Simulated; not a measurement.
A nudged elastic band was laid between two geometries of CH5FSi + H2S (11 atoms, charge 0, multiplicity 1).

Computed with RKS revPBE-D4/def2-SVP.

```json
{
  "movable images": "7",
  "climbing image": "yes",
  "spring": "5.0 eV/Å²",
  "optimiser": "quadratic models (default)",
  "start path": "through a guess of the saddle point",
  "force threshold": "0.05 eV/Å",
  "iteration limit": "60",
  "end points": "relaxed"
}
```

Image 0:

```xyz
11
Properties=species:S:1:pos:R:3
Si -0.395 -0.236 -1.101
F 1.039 0.574 -1.323
H -0.704 -0.915 -2.408
H -1.449 0.797 -0.809
C -0.206 -1.471 0.294
H 1.411 1.702 0.561
S 0.922 2.011 1.794
H 0.014 -0.943 1.243
H -1.144 -2.051 0.420
H 0.616 -2.185 0.082
H -0.104 2.717 1.246
```

Image 8:

```xyz
11
Properties=species:S:1:pos:R:3
Si -0.872 0.222 -0.258
F 2.328 0.285 -0.737
H -0.567 0.486 -1.703
H -2.352 0.383 -0.040
C -0.230 -1.437 0.350
H 1.881 0.874 -0.134
S 0.188 1.717 0.968
H -0.442 -1.574 1.429
H -0.702 -2.270 -0.210
H 0.864 -1.460 0.181
H -0.095 2.774 0.153
```

What changes between the two ends?

Bonds broken: Si1–F2, H6–S7. Bonds formed: Si1–S7, F2–H6. CH5FSi + H2S becomes CH6SSi + FH.

What energy profile does the band end with?

The run converged. The highest image is number 4 of 0 to 8, 34.3 kcal/mol above the first end and 22.8 kcal/mol above the last; the last end lies 11.5 kcal/mol above the first. A vibrational analysis at the climbing image gives one clearly imaginary mode, 531i cm⁻¹: a first-order saddle point. The orbitals stay closed-shell, which can raise the energy where a bond breaks towards radicals; this wasn't checked here.

```csv
image,path coordinate (Å),energy (kcal/mol),Si1–F2 (Å),H6–S7 (Å),Si1–S7 (Å)
0,0.00,0.0,1.66,1.36,3.89
1,0.66,0.4,1.66,1.36,3.75
2,1.32,3.0,1.67,1.36,3.42
3,1.98,16.7,1.73,1.39,2.93
4,2.64,34.3,2.00,1.62,2.51
5,3.12,26.1,2.37,1.85,2.33
6,3.60,16.3,2.77,2.01,2.24
7,4.08,12.2,3.09,2.15,2.21
8,4.56,11.5,3.24,2.19,2.20
```

What is the geometry of the highest image?


```xyz
11
Properties=species:S:1:pos:R:3
Si -0.449 0.130 -0.535
F 1.455 0.553 -0.960
H -0.533 -0.027 -2.034
H -1.820 0.698 -0.233
C -0.194 -1.503 0.364
H 1.448 1.189 0.018
S 0.464 1.681 1.209
H -0.358 -1.394 1.454
H -0.919 -2.248 -0.026
H 0.829 -1.891 0.190
H 0.077 2.811 0.552
```

What are the harmonic wavenumbers there?

531i, 59, 131, 183, 319, 330, 423, 449, 545, 664, 697, 760, 817, 865, 1017, 1073, 1083, 1221, 1351, 1385, 1396, 2091, 2133, 2618, 2978, 3075, 3093 cm⁻¹.

The run took 2.5 min on 2 threads of Intel(R) Xeon(R) Platinum 8488C (Sapphire Rapids), with other jobs on the host, peak memory 0.17 GiB.
